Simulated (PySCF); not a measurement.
Geometry (Å), X unknown:
```json
{"atom": "X1", "x": "0.25", "y": "-0.20", "z": "0.17"}
{"atom": "C2", "x": "-0.34", "y": "-0.67", "z": "2.18"}
{"atom": "H3", "x": "-0.34", "y": "-1.76", "z": "2.34"}
{"atom": "H4", "x": "-1.35", "y": "-0.28", "z": "2.35"}
{"atom": "H5", "x": "0.35", "y": "-0.21", "z": "2.89"}
{"atom": "C6", "x": "1.92", "y": "-0.55", "z": "-1.14"}
{"atom": "H7", "x": "1.71", "y": "-0.11", "z": "-2.12"}
{"atom": "H8", "x": "2.10", "y": "-1.63", "z": "-1.25"}
{"atom": "H9", "x": "2.83", "y": "-0.10", "z": "-0.72"}
{"atom": "B10", "x": "-1.46", "y": "1.12", "z": "-0.95"}
{"atom": "H11", "x": "-2.48", "y": "1.42", "z": "-0.36"}
{"atom": "H12", "x": "-1.30", "y": "1.48", "z": "-2.10"}
{"atom": "H13", "x": "-1.41", "y": "-0.17", "z": "-0.97"}
{"atom": "H14", "x": "-0.49", "y": "1.62", "z": "-0.27"}
```

Total charge 0, multiplicity 1, PBE0-D3(BJ)/def2-SVP geometry.

GIAO shieldings of the other atoms, PBE0, x2c-TZVPall-2c with free s on X and pcSseg-1 elsewhere, two-component X2C with screened spin–orbit coupling, gas phase (PySCF).

```
            atoms  spin-free (ppm)  with spin–orbit (ppm)
            C2/C6            190.0                  184.8
              B10            129.1                  130.4
H3/H4/H5/H7/H8/H9            30.90                  30.85
          H11/H12            29.02                  28.38
          H13/H14            31.08                  30.18
```

The difference holds spin–orbit coupling.

Task: What is X, and roughly what is its own shielding with spin–orbit coupling?

Result: X is indium (In); σ = 3309 ppm at X1. The compound is InMe2(k2-BH4).

Of two timed runs behind this (inputs of 14 atoms), the shorter took 33 s of wall time and the longer 98 s, on one thread of Arm Neoverse V2. The hosts were shared with other jobs, which can slow a run.
